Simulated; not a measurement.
# Swapping CH3 for F on Si: the atomisation energy

On one Si centre, n of the CH3 ligands are replaced by F. The atomisation energy (no zero-point term) y in kJ/mol at CCSD(T)/CBS estimate. Shapes: PBE0-D4/def2-TZVP. Programs: an electronic-structure code.

| molecule | n | y (kJ/mol) |
| --- | --- | --- |
| Si(CH3)4 | 0 | 6457 |
| Si(CH3)3F | 1 | ? |
| Si(CH3)2F2 | 2 | 4445 |
| Si(CH3)F3 | 3 | 3435 |
| SiF4 | 4 | 2404 |

Fit y = c + s·n to the known rows and predict Si(CH3)3F.


1. Means of the 4 rows: n = 2.25000, y = 4185.2.
2. Σ(Δn)² = 8.75, Σ(Δn·Δy) = -8856.2, so the slope is -8856.2/8.75 = -1012.1.
3. Intercept: 4185.2 − (-1012.1) × 2.25000 = 6462.4. The largest residual of the fit is 10.0.
4. Si(CH3)3F: 6462.4 + (-1012.1) × 1 = 5450 kJ/mol.

The run gave 5449 kJ/mol, so the prediction is off by +1 kJ/mol, within the largest residual. The steps per swap are -1008, -1004, -1010, -1031 kJ/mol. The slope is the difference between a Si–F and a Si–CH3 bond with the ligands’ own bonds. Other levels give for Si(CH3)3F: B3LYP-D4/def2-TZVPP 5439; CCSD/def2-TZVPP 5273 kJ/mol. The CBS estimate extrapolates MP2 from def2-TZVPP and def2-QZVPP and adds CCSD(T) − MP2 in the triple-zeta set, cores frozen.

Time and hardware: 10 of the runs behind this (inputs of 5 to 17 atoms) took 1.3 s to 4.2 min of wall time each (median 9 s), on 2 to 4 threads of various AMD EPYC and Arm Neoverse processors (where recorded), plus one NVIDIA H100 GPU for 2 of the runs. Some hosts and some GPUs were shared with other jobs. The program was a development build.
